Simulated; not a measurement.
All-electron atom: neutral copernicium in [Rn] 5f14 6d10 7s2 (a chosen configuration; the ground configuration is not known). Calculated with a radial shooting solver on a logarithmic mesh with Libxc functionals: scalar-relativistic Kohn-Sham, exchange-only r2SCAN, spin-polarised, spherical densities, finite nucleus; meta-GGA in the generalised Kohn-Sham scheme; Fermi nuclear charge, rms radius 6.07 fm (estimated from 0.836 A^(1/3) + 0.57 fm).

X-ray form factor f0, the Fourier transform of the density (f0(0) = 112):

| sin(theta)/lambda (1/angstrom) | f0 (electrons) |
|---|---|
| 0.05 | 110.600 |
| 0.1 | 106.849 |
| 0.15 | 101.735 |
| 0.2 | 96.170 |
| 0.25 | 90.708 |
| 0.3 | 85.587 |
| 0.4 | 76.548 |
| 0.5 | 68.940 |
| 0.6 | 62.481 |
| 0.8 | 52.203 |
| 1 | 44.582 |
| 1.25 | 37.688 |
| 1.5 | 32.608 |
| 2 | 24.846 |

Time and hardware: the calculation behind this took 0.34 s on one thread (processor not recorded).
